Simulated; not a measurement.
# Nudged elastic band run: ClF3H5N2Ta

Input file:

```yaml
crystal:
  periodic: [false, false, false]
  atoms:
    - { symbol: Ta, position_ang: [0.036466, -0.157922, 0.20853] }
    - { symbol: F, position_ang: [1.780881, 0.65194, 0.425464] }
    - { symbol: Cl, position_ang: [-0.506471, 0.013818, 2.513388] }
    - { symbol: F, position_ang: [0.577048, -0.879137, -1.470943] }
    - { symbol: F, position_ang: [-0.783169, 1.438076, -0.38084] }
    - { symbol: "N", position_ang: [-1.465009, -1.490994, 0.042105] }
    - { symbol: H, position_ang: [-2.176447, -1.693634, 0.752968] }
    - { symbol: H, position_ang: [-1.609612, -2.099169, -0.772514] }
    - { symbol: "N", position_ang: [1.406953, -1.933286, 0.956744] }
    - { symbol: H, position_ang: [0.959511, -2.855146, 0.866181] }
    - { symbol: H, position_ang: [1.647899, -1.808232, 1.950179] }
    - { symbol: H, position_ang: [2.290351, -1.957316, 0.427539] }
basis:
  gaussian: { orbitals: def2-SVP }
hamiltonian:
  xc: pbe
neb:
  order_check: false
  images: 5
  f_tol: 0.05
  max_iterations: 60
  final_atoms:
    - { symbol: Ta, position_ang: [0.042691, -0.17529089, 0.1753406] }
    - { symbol: F, position_ang: [1.81129844, 0.61288555, 0.27772196] }
    - { symbol: Cl, position_ang: [-0.39389445, 0.10753094, 2.49131133] }
    - { symbol: F, position_ang: [0.50353114, -0.98904731, -1.48578705] }
    - { symbol: F, position_ang: [-0.75807042, 1.41618289, -0.45178694] }
    - { symbol: "N", position_ang: [-1.50155328, -1.46633251, 0.12558271] }
    - { symbol: H, position_ang: [-2.1878669, -1.61623355, 0.87312453] }
    - { symbol: H, position_ang: [-1.69473265, -2.11101233, -0.64986916] }
    - { symbol: "N", position_ang: [1.40603988, -1.94083333, 0.95039359] }
    - { symbol: H, position_ang: [1.41264616, -2.75290221, 0.31818588] }
    - { symbol: H, position_ang: [1.14691234, -2.27194589, 1.88955053] }
    - { symbol: H, position_ang: [2.37139976, -1.58400338, 1.005033] }
  initial_path:
    images:
      - { positions_ang: [[0.036466, -0.157922, 0.20853], [1.780881, 0.65194, 0.425464], [-0.506471, 0.013818, 2.513388], [0.577048, -0.879137, -1.470943], [-0.783169, 1.438076, -0.38084], [-1.465009, -1.490994, 0.042105], [-2.176447, -1.693634, 0.752968], [-1.609612, -2.099169, -0.772514], [1.406953, -1.933286, 0.956744], [0.959511, -2.855146, 0.866181], [1.647899, -1.808232, 1.950179], [2.290351, -1.957316, 0.427539]] }
      - { positions_ang: [[0.03900621, -0.10653068, 0.13128618], [1.96139534, 0.40857261, 0.29096902], [-0.33875513, 0.02381347, 2.4908872], [0.41174258, -0.59972614, -1.63145805], [-0.81045981, 1.52469967, -0.2783704], [-1.34229569, -1.60658127, 0.0248073], [-2.06518852, -1.7932663, 0.7444283], [-1.37673381, -2.2604205, -0.76179069], [1.18134791, -1.94872736, 1.06175759], [0.71332676, -2.87024942, 0.95855135], [1.61022955, -1.8422042, 1.95283529], [2.17478562, -1.70038188, 0.53489791]] }
      - { positions_ang: [[0.04154643, -0.05513937, 0.05404235], [2.14190969, 0.16520522, 0.15647403], [-0.17103927, 0.03380894, 2.46838641], [0.24643716, -0.32031528, -1.7919731], [-0.83775061, 1.61132334, -0.1759008], [-1.21958239, -1.72216854, 0.00750961], [-1.95393004, -1.89289859, 0.73588859], [-1.14385562, -2.421672, -0.75106738], [0.95574281, -1.96416872, 1.16677118], [0.46714251, -2.88535285, 1.05092169], [1.57256009, -1.87617639, 1.95549159], [2.05922023, -1.44344776, 0.64225683]] }
      - { positions_ang: [[0.04408664, -0.00374805, -0.02320147], [2.32242403, -0.07816217, 0.02197905], [-0.0033234, 0.0438044, 2.44588561], [0.08113174, -0.04090442, -1.95248815], [-0.86504142, 1.69794702, -0.0734312], [-1.09686908, -1.83775581, -0.00978809], [-1.84267157, -1.99253089, 0.72734889], [-0.91097743, -2.5829235, -0.74034406], [0.73013772, -1.97961008, 1.27178476], [0.22095827, -2.90045627, 1.14329204], [1.53489064, -1.91014859, 1.95814788], [1.94365485, -1.18651365, 0.74961574]] }
      - { positions_ang: [[0.04362143, -0.060929, 0.04297922], [2.15204884, 0.15218707, 0.10722669], [-0.13351375, 0.06504658, 2.46102752], [0.22193154, -0.35695205, -1.79692111], [-0.82938442, 1.60402564, -0.19954978], [-1.23176382, -1.71394804, 0.03533551], [-1.95773668, -1.86709844, 0.77594077], [-1.17222917, -2.42561977, -0.71018576], [0.95543844, -1.9666845, 1.16465437], [0.61818756, -2.85127158, 0.86825665], [1.40556454, -2.03074769, 1.9352821], [2.08623648, -1.31901022, 0.83475483]] }
      - { positions_ang: [[0.04315621, -0.11810994, 0.10915991], [1.98167364, 0.38253631, 0.19247433], [-0.2637041, 0.08628876, 2.47616943], [0.36273134, -0.67299968, -1.64135408], [-0.79372742, 1.51010427, -0.32566836], [-1.36665855, -1.59014028, 0.08045911], [-2.07280179, -1.741666, 0.82453265], [-1.43348091, -2.26831605, -0.68002746], [1.18073916, -1.95375892, 1.05752398], [1.01541686, -2.80208689, 0.59322127], [1.27623844, -2.15134679, 1.91241631], [2.22881812, -1.4515068, 0.91989391]] }
      - { positions_ang: [[0.042691, -0.17529089, 0.1753406], [1.81129844, 0.61288555, 0.27772196], [-0.39389445, 0.10753094, 2.49131133], [0.50353114, -0.98904731, -1.48578705], [-0.75807042, 1.41618289, -0.45178694], [-1.50155328, -1.46633251, 0.12558271], [-2.1878669, -1.61623355, 0.87312453], [-1.69473265, -2.11101233, -0.64986916], [1.40603988, -1.94083333, 0.95039359], [1.41264616, -2.75290221, 0.31818588], [1.14691234, -2.27194589, 1.88955053], [2.37139976, -1.58400338, 1.005033]] }
```

Command:

```bash
$ dft run input.yaml --threads 4 --pin off --max-ram 5120MiB --backend cpu --events-out ev --progress --plain --runs-dir out
```

Output, in part (warnings, iteration lines, the closing report on the highest movable image, with atoms numbered from 0):

```
NEB end point (image 0): max|allowed force component| = 1.427e-2 eV/Å (the criterion of neb.relax_end_points is 1.000e-2)
NEB end point (image 6): max|allowed force component| = 1.232e-2 eV/Å (the criterion of neb.relax_end_points is 1.000e-2)
WARN: NEB: the barrier is in doubt: the path turns back at the climbing image. Check it with more images (neb.images), a lower neb.f_tol or relaxed end points
NEB iter   1: max|band force component| = 1.002e1 eV/Å  barrier→ = 6.6128 eV  barrier← = 6.6185 eV  Δτ_max = 0.2000 Å  (272 SCF iters)
NEB iter   2: max|band force component| = 3.241e0 eV/Å  barrier→ = 3.0816 eV  barrier← = 3.0873 eV  Δτ_max = 0.1995 Å  (200 SCF iters)
NEB iter   3: max|band force component| = 2.875e0 eV/Å  barrier→ = 1.8451 eV  barrier← = 1.8508 eV  Δτ_max = 0.1989 Å  (195 SCF iters)
NEB iter   4: max|band force component| = 1.702e0 eV/Å  barrier→ = 1.3582 eV  barrier← = 1.3639 eV  Δτ_max = 0.2000 Å  (180 SCF iters)
NEB iter   5: max|band force component| = 3.444e0 eV/Å  barrier→ = 1.1857 eV  barrier← = 1.1914 eV  Δτ_max = 0.1010 Å  (176 SCF iters)
NEB iter   6: max|band force component| = 9.022e-1 eV/Å  barrier→ = 0.7590 eV  barrier← = 0.7647 eV  Δτ_max = 0.2000 Å  (176 SCF iters)
NEB iter   7: max|band force component| = 6.498e-1 eV/Å  barrier→ = 0.4288 eV  barrier← = 0.4345 eV  Δτ_max = 0.2000 Å  (184 SCF iters)
NEB iter   8: max|band force component| = 6.772e-1 eV/Å  barrier→ = 0.1851 eV  barrier← = 0.1908 eV  Δτ_max = 0.0968 Å  (180 SCF iters)
NEB iter   9: max|band force component| = 3.700e-1 eV/Å  barrier→ = 0.0973 eV  barrier← = 0.1030 eV  CI = image 3  Δτ_max = 0.1003 Å  (166 SCF iters)
NEB iter  10: max|band force component| = 8.524e-1 eV/Å  barrier→ = 0.0748 eV  barrier← = 0.0805 eV  CI = image 3  Δτ_max = 0.0498 Å  (162 SCF iters)
NEB iter  11: max|band force component| = 6.666e-1 eV/Å  barrier→ = 0.0694 eV  barrier← = 0.0751 eV  CI = image 3  Δτ_max = 0.0902 Å  (162 SCF iters)
NEB iter  12: max|band force component| = 6.110e-1 eV/Å  barrier→ = 0.0745 eV  barrier← = 0.0803 eV  CI = image 3  Δτ_max = 0.0999 Å  (162 SCF iters)
NEB iter  13: max|band force component| = 3.846e-1 eV/Å  barrier→ = 0.0563 eV  barrier← = 0.0620 eV  CI = image 3  Δτ_max = 0.0994 Å  (163 SCF iters)
NEB iter  14: max|band force component| = 2.885e-1 eV/Å  barrier→ = 0.0495 eV  barrier← = 0.0552 eV  CI = image 3  Δτ_max = 0.0998 Å  (155 SCF iters)
NEB iter  15: max|band force component| = 4.569e-1 eV/Å  barrier→ = 0.0285 eV  barrier← = 0.0342 eV  CI = image 3  Δτ_max = 0.0498 Å  (162 SCF iters)
NEB iter  16: max|band force component| = 4.199e-1 eV/Å  barrier→ = 0.0158 eV  barrier← = 0.0215 eV  CI = image 3  Δτ_max = 0.0994 Å  (160 SCF iters)
NEB iter  17: max|band force component| = 2.110e-1 eV/Å  barrier→ = 0.0112 eV  barrier← = 0.0169 eV  CI = image 3  Δτ_max = 0.1952 Å  (157 SCF iters)
NEB iter  18: max|band force component| = 3.488e-1 eV/Å  barrier→ = 0.0079 eV  barrier← = 0.0136 eV  CI = image 3  Δτ_max = 0.1963 Å  (170 SCF iters)
NEB iter  19: max|band force component| = 2.567e-1 eV/Å  barrier→ = 0.0174 eV  barrier← = 0.0231 eV  CI = image 3  Δτ_max = 0.1967 Å  (153 SCF iters)
NEB iter  20: max|band force component| = 3.007e-1 eV/Å  barrier→ = 0.0141 eV  barrier← = 0.0198 eV  CI = image 3  Δτ_max = 0.0999 Å  (160 SCF iters)
NEB iter  21: max|band force component| = 3.589e-1 eV/Å  barrier→ = 0.0072 eV  barrier← = 0.0129 eV  CI = image 3  Δτ_max = 0.1535 Å  (156 SCF iters)
NEB iter  22: max|band force component| = 3.580e-1 eV/Å  barrier→ = 0.0170 eV  barrier← = 0.0227 eV  CI = image 3  Δτ_max = 0.0764 Å  (159 SCF iters)
NEB iter  23: max|band force component| = 2.513e-1 eV/Å  barrier→ = 0.0029 eV  barrier← = 0.0086 eV  CI = image 3  Δτ_max = 0.0530 Å  (160 SCF iters)
NEB iter  24: max|band force component| = 2.260e-1 eV/Å  barrier→ = -0.0002 eV  barrier← = 0.0055 eV  CI = image 3  Δτ_max = 0.0630 Å  (160 SCF iters)
NEB iter  25: max|band force component| = 1.105e-1 eV/Å  barrier→ = -0.0027 eV  barrier← = 0.0030 eV  CI = image 3  Δτ_max = 0.0193 Å  (156 SCF iters)
NEB iter  26: max|band force component| = 6.461e-2 eV/Å  barrier→ = -0.0029 eV  barrier← = 0.0028 eV  CI = image 3  Δτ_max = 0.0494 Å  (162 SCF iters)
NEB iter  27: max|band force component| = 5.147e-2 eV/Å  barrier→ = -0.0026 eV  barrier← = 0.0031 eV  CI = image 3  Δτ_max = 0.0361 Å  (155 SCF iters)
NEB iter  28: max|band force component| = 6.311e-2 eV/Å  barrier→ = -0.0021 eV  barrier← = 0.0036 eV  CI = image 3  Δτ_max = 0.0180 Å  (159 SCF iters)
NEB iter  29: max|band force component| = 5.124e-2 eV/Å  barrier→ = -0.0020 eV  barrier← = 0.0037 eV  CI = image 3  Δτ_max = 0.0360 Å  (160 SCF iters)
NEB iter  30: max|band force component| = 4.087e-2 eV/Å  barrier→ = -0.0017 eV  barrier← = 0.0040 eV  CI = image 3  Δτ_max = 0.0000 Å  (327 SCF iters)
Total energy: -25267.88941286 eV, -928.5778087319 hartree
Atom 0 at     0.050306    -0.183737     0.136687 Å, force    -0.005380    -0.002686    -0.006682 eV/Å
Atom 1 at     1.836503     0.565688     0.147768 Å, force     0.002876     0.001804     0.002100 eV/Å
Atom 2 at    -0.331806     0.229517     2.438449 Å, force    -0.003238     0.001425     0.005742 eV/Å
Atom 3 at     0.461245    -1.093602    -1.489901 Å, force     0.000476     0.000354     0.003173 eV/Å
Atom 4 at    -0.740404     1.384951    -0.558003 Å, force    -0.000384     0.000232    -0.000073 eV/Å
Atom 5 at    -1.509388    -1.457458     0.182122 Å, force    -0.003633    -0.000094     0.010657 eV/Å
Atom 6 at    -2.182124    -1.556093     0.950585 Å, force     0.002873     0.000302    -0.002048 eV/Å
Atom 7 at    -1.725653    -2.139962    -0.553501 Å, force     0.004119     0.002285    -0.006024 eV/Å
Atom 8 at     1.398987    -1.927391     0.981549 Å, force     0.014072    -0.019478    -0.041380 eV/Å
Atom 9 at     1.760239    -2.481954     0.190730 Å, force    -0.012596     0.004465     0.021881 eV/Å
Atom 10 at     0.923477    -2.575867     1.622853 Å, force     0.014202     0.017903     0.003646 eV/Å
Atom 11 at     2.217019    -1.535094     1.469463 Å, force    -0.013388    -0.006514     0.009008 eV/Å
Dipole moment:     0.149755    -1.215332     0.335514 e Å
```

The run converged. The highest image is an end point: on this band no image between the ends rises above it.

Final band:

| image | path coordinate (Å) | energy (kJ/mol) |
| --- | --- | --- |
| 0 | 0.00 | 0.0 |
| 1 | 0.72 | -0.5 |
| 2 | 1.43 | -0.5 |
| 3 | 2.15 | -0.2 |
| 4 | 2.44 | -0.3 |
| 5 | 2.73 | -0.5 |
| 6 | 3.02 | -0.6 |

The run took 5.4 min on 4 threads of Arm Neoverse V2, with other jobs on the host, peak memory 0.23 GiB.
